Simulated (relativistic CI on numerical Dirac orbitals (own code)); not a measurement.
Lr XXXVIII: computed level list

These numbers are calculated, not measured: Dirac-Coulomb-Breit CI, orbitals from a KLI potential per configuration, a model potential for QED, unscaled Slater integrals (own radial code, finite nucleus).

Configurations in the expansion (outside the closed core [Kr] 4d10): 4f¹⁴5s²5p⁴, 4f¹⁴5s5p⁵, 4f¹⁴5s²5p³5d, 4f¹⁴5p⁶, 4f¹⁴5s²5p³5f, 4f¹⁴5s5p⁴5d, 4f¹⁴5s²5p³5g, 4f¹⁴5s5p⁴5f, 4f¹³5s²5p⁵, 4f¹⁴5p⁵5d, 4f¹⁴5s²5p²5d5f, 4f¹⁴5s5p⁴5g, 4f¹⁴5s5p³5d², 4f¹⁴5s²5p³6s, 4f¹⁴5s²5p³6p, 4f¹⁴5p⁵5f, 4f¹⁴5p⁵6s, 4f¹⁴5s²5p²5f6s, 4f¹⁴5s5p³5d6s, 4f¹³5s²5p⁴5d, 4f¹⁴5s5p⁴6s, 4f¹⁴5s²5p³6d, 4f¹⁴5s²5p²5d², 4f¹⁴5s²5p5d³, 4f¹⁴5s²5p5d²5f, 4f¹⁴5s5p²5d³, 4f¹⁴5s²5p5d²5g, 4f¹⁴5s5p²5d²5f, 4f¹⁴5p⁴5d², 4f¹⁴5p³5d³, 4f¹⁴5p³5d²5f, 4f¹⁴5p³5d²5g, 4f¹⁴5s²5p²6s², 4f¹⁴5s²5p5d6s², 4f¹⁴5s²5p5f6s², 4f¹⁴5s5p²5d6s², 4f¹⁴5s²5p5g6s², 4f¹⁴5s5p²5f6s². Double excitations out of closed p, d and f shells are left out; levels of such configurations are missing from the list, as are those of other unlisted configurations, and high levels can miss mixing partners. These lack a partner that the ground configuration has and come out too high: 4f¹³5s²5p⁴5d, 4f¹⁴5s5p⁴5g, 4f¹⁴5s²5p³6s, 4f¹⁴5s²5p³6p, 4f¹⁴5s5p⁴6s.

The lowest level is 4f¹⁴5s²5p⁴ ³P2, with 68 % of that term; Hund's rules for 4f¹⁴5s²5p⁴ give ³P with J = 2, in agreement.

```csv
No.,Configuration,Term,J,E (eV),%,Landé g,Lifetime (s)
1,4f¹⁴5s²5p⁴,³P,2,0.000,68,1.337,
2,4f¹⁴5s²5p⁴,¹S,0,7.133,64,,1.50e-01
3,5p³(2P°)5d,³D°,2,137.296,32,1.046,4.43e-11
4,5p³(2P°)5d,³P°,0,139.392,63,,2.40e+00
5,5p³(2P°)5d,³D°,1,140.164,33,1.116,1.75e-11
6,5p³(2P°)5d,³F°,3,140.363,28,1.097,3.87e-10
7,4f¹⁴5s²5p⁴,³P,1,146.342,99,1.498,2.84e-08
8,4f¹⁴5s²5p⁴,¹D,2,149.660,68,1.155,4.44e-08
9,5p³(2P°)5d,³F°,4,164.127,50,1.256,1.10e-05
10,5p³(2D°)5d,³D°,2,167.478,34,1.245,3.40e-12
11,5p³(2P°)5d,³D°,3,176.066,43,1.206,1.03e-12
12,5p³(4S°)5d,³D°,1,178.721,35,1.053,1.71e-12
13,4f¹⁴5s5p⁵,³P°,2,240.544,93,1.486,1.06e-12
14,4f¹⁴5s5p⁵,¹P°,1,250.586,54,1.176,5.58e-13
15,5p²(1S)5d²(3F),³F,2,278.388,40,0.767,1.41e-11
16,5p³(2D°)5d,³F°,2,280.091,44,1.038,7.37e-11
17,5p³(2D°)5d,³D°,1,280.111,44,1.005,5.99e-12
18,5p³(4S°)5d,⁵D°,0,280.708,53,,2.26e-11
19,5p³(2D°)5d,³G°,3,283.047,33,1.082,2.01e-11
20,5p²(1S)5d²(3P),³P,0,285.801,58,,1.08e-11
21,5p³(2D°)5d,³G°,4,286.039,50,1.053,9.71e-08
22,5p³(2P°)5d,³F°,2,290.566,65,0.819,4.07e-12
23,5p³(2D°)5d,³D°,3,296.371,41,1.192,2.67e-13
24,5p³(2D°)5d,³P°,2,297.095,34,1.258,2.48e-13
25,5p³(2D°)5d,³S°,1,297.940,36,1.514,2.17e-13
26,4f¹⁴5s²5p⁴,³P,0,298.805,64,,5.26e-09
27,5p³(2P°)5d,³D°,1,304.007,45,0.869,2.46e-13
28,5p³(2D°)5d,³D°,3,305.958,53,1.306,2.44e-11
29,5p³(4S°)5d,⁵D°,4,306.025,53,1.304,3.80e-08
30,5p²(1S)5d²(3F),³F,3,308.338,32,1.082,2.40e-12
```

Energies count from the lowest computed level; ° marks odd parity; lifetimes are radiative, by E1, M1, E2, M2, E3 decay to levels of this space only. Percentages are summed over parent terms; the parents shown are those of the largest component, closed shells are left out there.

The mean weight of the leading LS term, summed over parents, in these 30 levels is 50 %, and that of the leading jj configuration (from the same eigenvectors) 97 %, so jj coupling describes them better and the LS labels are nominal.

At this charge energies of transitions that change n are usually good to better than 1 %, and those within a shell (Δn = 0) to a few per cent.

LS names give the leading component of a level, which can be under half, so a name can repeat, a term be missing and a line seem to break the LS rules.

The run behind this needed 20 s of wall time on one thread of Arm Neoverse V1. The host was shared with other jobs, which can slow a run.
